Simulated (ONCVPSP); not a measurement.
## K: ONCV pseudisation with LDA (Perdew-Zunger), fully relativistic reference atom.

Input for ONCVPSP 4.0.1:

```
# ATOM AND REFERENCE CONFIGURATION
# atsym  z   nc   nv     iexc    psfile
  K 19.00    3    2        3      upf
#
#   n    l    f
    1    0    2.00
    2    0    2.00
    2    1    6.00
    3    0    2.00
    3    1    6.00
#
# PSEUDOPOTENTIAL AND OPTIMIZATION
# lmax
    2
#
#   l,   rc,      ep,       ncon, nbas, qcut
    0    1.40    0.00    4    9    4.00
    1    1.70    0.00    4    7    7.20
    2    1.65    0.15    3    8    5.00
#
# LOCAL POTENTIAL
# lloc, lpopt,  rc(5),   dvloc0
    4    5    0.95    3.00
#
# VANDERBILT-KLEINMAN-BYLANDER PROJECTORs
# l, nproj, debl
    0    3    1.20
    1    2    0.90
    2    3    1.80
#
# MODEL CORE CHARGE
# icmod, fcfact, rcfact
    1    0.40    0.00
#
# LOG DERIVATIVE ANALYSIS
# epsh1, epsh2, depsh
   -3.00    5.00    0.02
#
# OUTPUT GRID
# rlmax, drl
    6.00    0.01
#
# TEST CONFIGURATIONS
# ncnf
    4
# nvcnf
#   n    l    f
    3
    3    0    2.00
    3    1    6.00
    4    0    1.00
#
    3
    3    0    2.00
    3    1    6.00
    4    0    0.50
#
    3
    3    0    2.00
    3    1    6.00
    4    1    1.00
#
    3
    3    0    2.00
    3    1    6.00
    3    2    1.00
#
```

Command:

```bash
oncvpspr.x < K.dat > K.out
```

Output (shortened: citation, most of the input echo, consistency checks and plot data are left out):

```
ONCVPSP  (Optimized Norm-Conservinng Vanderbilt PSeudopotential)
relativistic version 4.0.1

#   n    l    f        energy (Ha)
    1    0    2.00    -1.2925941D+02
    2    0    2.00    -1.3171857D+01
    2    1    6.00    -1.0482062D+01    -1.0588064D+01
    3    0    2.00    -1.5196836D+00
    3    1    6.00    -9.1422790D-01    -9.2427965D-01

Reference configufation results
  iterations    23
  all-electron total energy (Ha)   -6.00397569D+02

Begin loop to  construct optimized pseudo wave functions
and semi-local pseudopoentials for all angular momenta

WARNING wellstate: negative energy specified for n= 4 l=  0
WARNING scattering state with energy  0.25000000
WARNING will be used for the first projector

   Wellstate for l =  0  n =  4 kap= -1
     eigenvalue =   0.2500
     asymptotic potential =   0.7500
     half-point radius =  2.6481

   Wellstate for l =  0  n =  5 kap= -1
     eigenvalue =   1.4500
     asymptotic potential =   1.9500
     half-point radius =  3.3950

Calculating optimized projector #   1

 for l=   0

    Fraction of norm inside rc  0.661289
    Optimizing pswf for qcut=   3.99 a_B^-1,  ecut=   7.95 Ha
    Residual kinetic energy error=  1.88D-02 Ha

    Energy error per electron        Cutoff
         Ha          eV             Ha
         0.01000     0.27211       11.96
         0.00100     0.02721      105.60
         0.00010     0.00272      125.33
         0.00001     0.00027      168.08

Calculating optimized projector #   2

 for l=   0

    Fraction of norm inside rc  0.105385
    Optimizing pswf for qcut=   3.99 a_B^-1,  ecut=   7.95 Ha
    Residual kinetic energy error=  1.14D-02 Ha

    Energy error per electron        Cutoff
         Ha          eV             Ha
         0.01000     0.27211        8.31
         0.00100     0.02721       24.13
         0.00010     0.00272       77.47
         0.00001     0.00027      155.06

Calculating optimized projector #   3

 for l=   0

    Fraction of norm inside rc  0.060309
    Optimizing pswf for qcut=   3.99 a_B^-1,  ecut=   7.95 Ha
    Residual kinetic energy error=  1.60D-02 Ha

    Energy error per electron        Cutoff
         Ha          eV             Ha
         0.01000     0.27211        9.16
         0.00100     0.02721       23.32
         0.00010     0.00272       51.44
         0.00001     0.00027      137.80

WARNING wellstate: negative energy specified for n= 4 l=  1
WARNING scattering state with energy  0.25000000
WARNING will be used for the first projector

   Wellstate for l =  1  n =  4 kap= -2
     eigenvalue =   0.2500
     asymptotic potential =   0.7500
     half-point radius =  3.4846

Calculating optimized projector #   1

 for l=   1

    Fraction of norm inside rc  0.723371
    Optimizing pswf for qcut=   7.20 a_B^-1,  ecut=  25.91 Ha
    Residual kinetic energy error=  3.73D-07 Ha

    Energy error per electron        Cutoff
         Ha          eV             Ha
         0.01000     0.27211        8.85
         0.00100     0.02721       12.00
         0.00010     0.00272       14.58
         0.00001     0.00027       16.71

Calculating optimized projector #   2

 for l=   1

    Fraction of norm inside rc  0.124858
    Optimizing pswf for qcut=   7.20 a_B^-1,  ecut=  25.91 Ha
    Residual kinetic energy error=  1.10D-06 Ha

    Energy error per electron        Cutoff
         Ha          eV             Ha
         0.01000     0.27211        8.10
         0.00100     0.02721       11.29
         0.00010     0.00272       13.95
         0.00001     0.00027       17.23

   Wellstate for l =  1  n =  4 kap=  1
     eigenvalue =  -0.0243

Calculating optimized projector #   1

 for l=   1

    Fraction of norm inside rc  0.728453
    Optimizing pswf for qcut=   7.20 a_B^-1,  ecut=  25.91 Ha
    Residual kinetic energy error=  3.20D-07 Ha

    Energy error per electron        Cutoff
         Ha          eV             Ha
         0.01000     0.27211        8.99
         0.00100     0.02721       12.23
         0.00010     0.00272       14.88
         0.00001     0.00027       16.93

Calculating optimized projector #   2

 for l=   1

    Fraction of norm inside rc  0.124073
    Optimizing pswf for qcut=   7.20 a_B^-1,  ecut=  25.91 Ha
    Residual kinetic energy error=  1.03D-06 Ha

    Energy error per electron        Cutoff
         Ha          eV             Ha
         0.01000     0.27211        8.20
         0.00100     0.02721       11.46
         0.00010     0.00272       14.14
         0.00001     0.00027       17.04

WARNING wellstate: moderately localized bound state found for n= 3 l=  2
WARNING scattering state with energy  0.05000000
WARNING will be used for the first projector

   Wellstate for l =  2  n =  4 kap= -3
     eigenvalue =   0.0500
     asymptotic potential =   0.5500
     half-point radius = 11.8121

   Wellstate for l =  2  n =  5 kap= -3
     eigenvalue =   1.8500
     asymptotic potential =   2.3500
     half-point radius =  3.7693

   Wellstate for l =  2  n =  6 kap= -3
     eigenvalue =   3.6500
     asymptotic potential =   4.1500
     half-point radius =  3.6142

Calculating optimized projector #   1

 for l=   2

    Fraction of norm inside rc  0.109755
    Optimizing pswf for qcut=   5.01 a_B^-1,  ecut=  12.56 Ha
    Residual kinetic energy error=  5.17D-03 Ha

    Energy error per electron        Cutoff
         Ha          eV             Ha
         0.01000     0.27211       11.13
         0.00100     0.02721       40.23
         0.00010     0.00272      104.50

Calculating optimized projector #   2

 for l=   2

    Fraction of norm inside rc  0.115115
    Optimizing pswf for qcut=   5.01 a_B^-1,  ecut=  12.56 Ha
    Residual kinetic energy error=  6.61D-02 Ha

    Energy error per electron        Cutoff
         Ha          eV             Ha
         0.01000     0.27211       17.05
         0.00100     0.02721       46.46
         0.00010     0.00272      103.26
         0.00001     0.00027      119.71

Calculating optimized projector #   3

 for l=   2

    Fraction of norm inside rc  0.102323
    Optimizing pswf for qcut=   5.01 a_B^-1,  ecut=  12.56 Ha
    Residual kinetic energy error=  1.83D-01 Ha

    Energy error per electron        Cutoff
         Ha          eV             Ha
         0.01000     0.27211       20.67
         0.00100     0.02721       99.31
         0.00010     0.00272      169.20

   Wellstate for l =  2  n =  3 kap=  2
     eigenvalue =   0.1500

   Wellstate for l =  2  n =  5 kap=  2
     eigenvalue =   1.6622

   Wellstate for l =  2  n =  6 kap=  2
     eigenvalue =   3.6495

Calculating optimized projector #   1

 for l=   2

    Fraction of norm inside rc  0.276311
    Optimizing pswf for qcut=   5.01 a_B^-1,  ecut=  12.56 Ha
    Residual kinetic energy error=  1.03D-02 Ha

    Energy error per electron        Cutoff
         Ha          eV             Ha
         0.01000     0.27211       12.58
         0.00100     0.02721       79.14
         0.00010     0.00272      125.83

Calculating optimized projector #   2

 for l=   2

    Fraction of norm inside rc  0.115132
    Optimizing pswf for qcut=   5.01 a_B^-1,  ecut=  12.56 Ha
    Residual kinetic energy error=  7.02D-02 Ha

    Energy error per electron        Cutoff
         Ha          eV             Ha
         0.01000     0.27211       17.34
         0.00100     0.02721       50.36
         0.00010     0.00272      109.09
         0.00001     0.00027      141.85

Calculating optimized projector #   3

 for l=   2

    Fraction of norm inside rc  0.102462
    Optimizing pswf for qcut=   5.01 a_B^-1,  ecut=  12.56 Ha
    Residual kinetic energy error=  1.87D-01 Ha

    Energy error per electron        Cutoff
         Ha          eV             Ha
         0.01000     0.27211       20.90
         0.00100     0.02721      105.12
         0.00010     0.00272      178.62

Construct Vanderbilt / Kleinmman-Bylander projectors

B matrix Hermiticity error, ll=  0  kap= -1
   1   2    1.4982D-04
   1   3   -2.1755D-04
   2   3    4.8741D-05

  Orthonormal projector coefficients -2.4250E+02  1.0570E+01  3.6113E+00

B matrix Hermiticity error, ll=  1  kap= -2
   1   2    8.1478D-05

  Orthonormal projector coefficients  3.6200E+00  6.0327E-01

B matrix Hermiticity error, ll=  1  kap=  1
   1   2    8.2287D-05

  Orthonormal projector coefficients  3.5809E+00  5.9821E-01

B matrix Hermiticity error, ll=  2  kap= -3
   1   2    4.0948D-05
   1   3   -4.7199D-05
   2   3    6.4625D-05

  Orthonormal projector coefficients  1.0835E+02 -5.4584E+00 -3.0525E+00

B matrix Hermiticity error, ll=  2  kap=  2
   1   2   -6.6257D-05
   1   3    6.8400D-05
   2   3    6.4728D-05

  Orthonormal projector coefficients  1.4098E+02 -5.5066E+00 -3.0539E+00

 Orthonormal scalar projector coefficients, l =  1
  3.6069E+00  6.0161E-01  1.5790E-05  8.6749E-07

 Orthonormal spin-orbit projector coefficients, l =  1
  3.4297E-02 -8.4120E-03  3.6899E-03 -1.1168E-04

 Orthonormal scalar projector coefficients, l =  2
  1.2111E+02 -5.4731E+00 -3.0357E+00  2.7188E-01 -4.4204E-04 -4.7487E-05

 Orthonormal spin-orbit projector coefficients, l =  2
 -1.4670E+01  1.6386E+00  7.3401E-02 -6.5763E-02 -1.3014E-02  2.2532E-03

Model core correction analysis
  based on d2Exc/dn_idn_j

d2excae - all-electron derivatives

   -2.591525D-02   -2.208427D-02
   -2.208442D-02   -1.924276D-02

d2excps - pseudofunction derivatives with no core correction

   -3.797921D-02   -3.143527D-02
   -3.143615D-02   -2.757177D-02

rms 2nd derivative error    9.871770E-03

Polynomial model core charge

d2excps - pseudofunction derivatives with core correction

   -3.112077D-02   -2.770557D-02
   -2.770592D-02   -2.514531D-02

rms 2nd derivative error    5.593251E-03

Pseudoatom total energy  -28.320920

Diagnostic tests using Vanderbilt-Kleinman-Bylander pseudopotentials
  relativistic with J = L +/- 1/2 projectors

   l  kap   rcore       rmatch      e in        delta e    norm test   slope test

   0  -1   1.4078011   1.4505450  -1.5196836  -0.0000100   1.0000754   1.0000917
   0  -1   1.4078011   1.4505450   0.2500000  -0.0000008   1.0002154   1.0002154
   0  -1   1.4078011   1.4505450   1.4500000   0.0000112   1.0002819   1.0002819

   1  -2   1.7048128   1.7565746  -0.9142279  -0.0000048   1.0000569   1.0000746
   1   1   1.7048128   1.7565746  -0.9242796  -0.0000005   1.0000600   1.0000624
   1  -2   1.7048128   1.7565746   0.2500000   0.0000023   1.0001572   1.0001572
   1   1   1.7048128   1.7565746   0.2467316   0.0000025   1.0001576   1.0001576

   2  -3   1.6545763   1.7048128   0.0500000  -0.0007099   0.9998397   0.9998397
   2   2   1.6545763   1.7048128  -0.1378438  -0.0007137   0.9998735   0.9998735
   2  -3   1.6545763   1.7048128   1.8500000   0.0000920   1.0002736   1.0002736
   2   2   1.6545763   1.7048128   1.8495482   0.0000041   1.0003400   1.0003400
   2  -3   1.6545763   1.7048128   3.6500000  -0.0010899   1.0005143   1.0005143
   2   2   1.6545763   1.7048128   3.6495227  -0.0012534   1.0004980   1.0004980

Diagnostic tests using Vanderbilt-Kleinman-Bylander pseudopotentials
  relativistic with scalar and spin-orbit non-local projectors

   l  kap   rcore       rmatch      e in        delta e    norm test   slope test

   0  -1   1.4078011   1.4505450  -1.5196836  -0.0000100   1.0000754   1.0000917
   0  -1   1.4078011   1.4505450   0.2500000  -0.0000008   1.0002154   1.0002154
   0  -1   1.4078011   1.4505450   1.4500000   0.0000112   1.0002819   1.0002819

   1  -2   1.7048128   1.7565746  -0.9142279  -0.0000067   1.0000570   1.0000719
   1   1   1.7048128   1.7565746  -0.9242796  -0.0000024   1.0000601   1.0000597
   1  -2   1.7048128   1.7565746   0.2500000   0.0000008   1.0001565   1.0001565
   1   1   1.7048128   1.7565746   0.2467316   0.0000010   1.0001569   1.0001569

   2  -3   1.6545763   1.7048128   0.0500000   0.0026945   1.0011039   1.0011039
   2   2   1.6545763   1.7048128  -0.1378438  -0.0060108   0.9982638   0.9982638
   2  -3   1.6545763   1.7048128   1.8500000   0.0002409   0.9997094   0.9997094
   2   2   1.6545763   1.7048128   1.8495482  -0.0002461   1.0012483   1.0012483
   2  -3   1.6545763   1.7048128   3.6500000   0.0038340   0.9992915   0.9992915
   2   2   1.6545763   1.7048128   3.6495227  -0.0084553   1.0022480   1.0022480

Ghost test for J = L + 1/2

 Testing for bound ghosts
   n   l    E NL Schr. Eq   E Basis Diag.   E Cutoff

       0                     -142.468050    225.54  WARNING - GHOST(-)
   1   0       -1.519694       -1.519160    225.54

   2   1       -0.914233       -0.913838     76.50

   3   2       -0.143231       -0.103957    161.40

 Testing for highly-localized positive-energy ghosts
       l    <radius>/rc     E Basis Diag.   E Cutoff

       2        0.659766       96.417152    161.40  WARNING - GHOST(+)

       2        0.589571      209.814973    161.40  WARNING - GHOST(+)

Ghost test for J = L - 1/2

 Testing for bound ghosts
   n   l    E NL Schr. Eq   E Basis Diag.   E Cutoff

       0                     -142.468050    225.54  WARNING - GHOST(-)
   1   0       -1.519694       -1.519160    225.54

   2   1       -0.924280       -0.923909     76.50

   3   2       -0.143494       -0.104424    161.40

 Testing for highly-localized positive-energy ghosts
       l    <radius>/rc     E Basis Diag.   E Cutoff

       2        0.581091      241.977324    161.40  WARNING - GHOST(+)

Test configuration 0

   n   l kap    f        eae           eps        diff
   1   0  -1  2.0000 -129.25940672
   2   0  -1  2.0000  -13.17185738
   2   1  -2  4.0000  -10.48206162
   2   1   1  2.0000  -10.58806449
   3   0  -1  2.0000   -1.51968358   -1.51969355   -9.97E-06
   3   1  -2  4.0000   -0.91422790   -0.91423274   -4.84E-06
   3   1   1  2.0000   -0.92427965   -0.92428020   -5.49E-07

    Total energies and differences
      AE_ref= -6.00397569E+02  AE_tst= -6.00397569E+02  dif=  0.00E+00
      PS_ref= -2.83209200E+01  PS_tst= -2.83209200E+01  dif= -3.55E-15
      PSP excitation error=  3.55E-15

Test configuration 1

   n   l kap    f        eae           eps        diff
   1   0  -1  2.0000 -129.03047732
   2   0  -1  2.0000  -12.94321091
   2   1  -2  4.0000  -10.25344684
   2   1   1  2.0000  -10.35944831
   3   0  -1  2.0000   -1.29255520   -1.29242862    1.27E-04
   3   1  -2  4.0000   -0.68876837   -0.68874976    1.86E-05
   3   1   1  2.0000   -0.69873387   -0.69870817    2.57E-05
   4   0  -1  1.0000   -0.08930886   -0.08930557    3.29E-06

    Total energies and differences
      AE_ref= -6.00397569E+02  AE_tst= -6.00559508E+02  dif= -1.62E-01
      PS_ref= -2.83209200E+01  PS_tst= -2.84828556E+01  dif= -1.62E-01
      PSP excitation error= -3.76E-06

Test configuration 2

   n   l kap    f        eae           eps        diff
   1   0  -1  2.0000 -129.13705134
   2   0  -1  2.0000  -13.04965934
   2   1  -2  4.0000  -10.35988671
   2   1   1  2.0000  -10.46588888
   3   0  -1  2.0000   -1.39837940   -1.39830036    7.90E-05
   3   1  -2  4.0000   -0.79400506   -0.79399165    1.34E-05
   3   1   1  2.0000   -0.80400107   -0.80398157    1.95E-05
   4   0  -1  0.5000   -0.16277953   -0.16277506    4.47E-06

    Total energies and differences
      AE_ref= -6.00397569E+02  AE_tst= -6.00496675E+02  dif= -9.91E-02
      PS_ref= -2.83209200E+01  PS_tst= -2.84200247E+01  dif= -9.91E-02
      PSP excitation error= -1.63E-06

Test configuration 3

   n   l kap    f        eae           eps        diff
   1   0  -1  2.0000 -129.08585694
   2   0  -1  2.0000  -12.99878736
   2   1  -2  4.0000  -10.30893234
   2   1   1  2.0000  -10.41493153
   3   0  -1  2.0000   -1.34783218   -1.34782685    5.33E-06
   3   1  -2  4.0000   -0.74311724   -0.74313015   -1.29E-05
   3   1   1  2.0000   -0.75312881   -0.75313739   -8.58E-06
   4   1  -2  0.6667   -0.05171852   -0.05171887   -3.57E-07
   4   1   1  0.3333   -0.05205835   -0.05205826    8.35E-08

    Total energies and differences
      AE_ref= -6.00397569E+02  AE_tst= -6.00499594E+02  dif= -1.02E-01
      PS_ref= -2.83209200E+01  PS_tst= -2.84229447E+01  dif= -1.02E-01
      PSP excitation error=  6.36E-08

Test configuration 4

   n   l kap    f        eae           eps        diff
   1   0  -1  2.0000 -129.08528782
   2   0  -1  2.0000  -12.99385131
   2   1  -2  4.0000  -10.30446441
   2   1   1  2.0000  -10.41048951
   3   0  -1  2.0000   -1.34225281   -1.34246153   -2.09E-04
   3   1  -2  4.0000   -0.73866362   -0.73867202   -8.40E-06
   3   1   1  2.0000   -0.74862260   -0.74863271   -1.01E-05
   3   2  -3  0.6000   -0.02298507   -0.02297512    9.95E-06
   3   2   2  0.4000   -0.02303804   -0.02302279    1.52E-05

    Total energies and differences
      AE_ref= -6.00397569E+02  AE_tst= -6.00467138E+02  dif= -6.96E-02
      PS_ref= -2.83209200E+01  PS_tst= -2.83905277E+01  dif= -6.96E-02
      PSP excitation error=  3.86E-05
```

Note: ghosts flagged at negative energy: s at -3876.8 eV; GHOST(+) flags only above 600 eV. A true bound ghost makes a file unfit for plane-wave use.

The run took about 7 s on one core of a shared server CPU.
